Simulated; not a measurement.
The seaborgium ion Sg5+, configuration [Rn] 5f14 6d1.

Calculated with a radial shooting solver on a logarithmic mesh with Libxc functionals: scalar-relativistic Kohn-Sham, PBE, spin-polarised, spherical densities, finite nucleus; open shells are filled with parallel spins first (spin-orbit coupling, left out, can overturn this in heavy ions); Fermi nuclear charge, rms radius 5.97 fm (estimated from 0.836 A^(1/3) + 0.57 fm).

Energy parts (eV):
total: -1100688.59
kinetic: 1394425.65
electron-nucleus: -2872112.10
Hartree: 393664.60
exchange-correlation: -16666.74

Orbitals (lengths in bohr, moments of r in powers of bohr; <r^-3> diverges for s and p1/2; r(max) is where P^2 peaks):
orbital  occ.  eigenvalue (eV)      <r>  <r^-3>      <r^2>    r(max)
1s down     1        -165755.9  0.01087       -  0.0001702  0.006076
1s up       1        -165755.9  0.01087       -  0.0001702  0.006076
2s up       1        -32899.99  0.04558       -   0.002493   0.03813
2s down     1        -32899.96  0.04558       -   0.002493   0.03813
2p up       3        -25657.66  0.04465   89220   0.002455   0.03432
2p down     3        -25657.63  0.04465   89220   0.002455   0.03432
3s up       1        -8713.304   0.1184       -    0.01609    0.1094
3s down     1        -8713.296   0.1184       -    0.01609    0.1094
3p up       3        -6763.037   0.1263   22920    0.01853    0.1161
3p down     3        -6763.029   0.1263   22920    0.01853    0.1161
3d up       5        -5434.871   0.1159    2179    0.01569   0.09577
3d down     5        -5434.852   0.1159    2179    0.01569   0.09577
4s up       1        -2443.298   0.2530       -    0.07227    0.2424
4s down     1        -2443.275   0.2530       -    0.07227    0.2424
4p up       3        -1810.456   0.2796    6482    0.08871    0.2667
4p down     3        -1810.435   0.2796    6482    0.08871    0.2667
4d up       5        -1304.271   0.2886   576.2    0.09567    0.2692
4d down     5        -1304.245   0.2886   576.2    0.09567    0.2692
4f up       7        -812.8013   0.2762   134.5    0.08818    0.2283
4f down     7        -812.7775   0.2762   134.5    0.08817    0.2283
5s up       1        -633.6833   0.5059       -     0.2861    0.4875
5s down     1        -633.6242   0.5059       -     0.2861    0.4875
5p up       3        -426.9366   0.5794    1761     0.3767    0.5516
5p down     3        -426.8877   0.5794    1761     0.3767    0.5516
5d up       5        -248.1613   0.6615   134.5     0.4962    0.6103
5d down     5        -248.1130   0.6614   134.5     0.4960    0.6104
6s up       1        -145.1816    1.075       -      1.287    0.9971
6s down     1        -144.8359    1.073       -      1.281    0.9961
6p up       3         -93.9388    1.332   309.5      1.982     1.209
6p down     3         -93.2729    1.329   312.9      1.971     1.206
5f up       7         -84.4440   0.8545   19.92     0.8609    0.7028
5f down     7         -84.2781   0.8521   20.00     0.8553    0.7026
6d up       1         -52.4383    1.807   15.26      3.670     1.583
6d down     0         -51.5227    1.804   15.38      3.661     1.578

The highest occupied level is 6d up at -52.438 eV. Spin moment in Bohr magnetons: 1. The electron density at the nucleus is 2.341e+07 e/bohr^3 (large components only). The density falls to 0.001 e/bohr^3 at r = 3.09 bohr.

Time and hardware: the run behind this took 0.36 s (wall time) on one thread (processor not recorded).
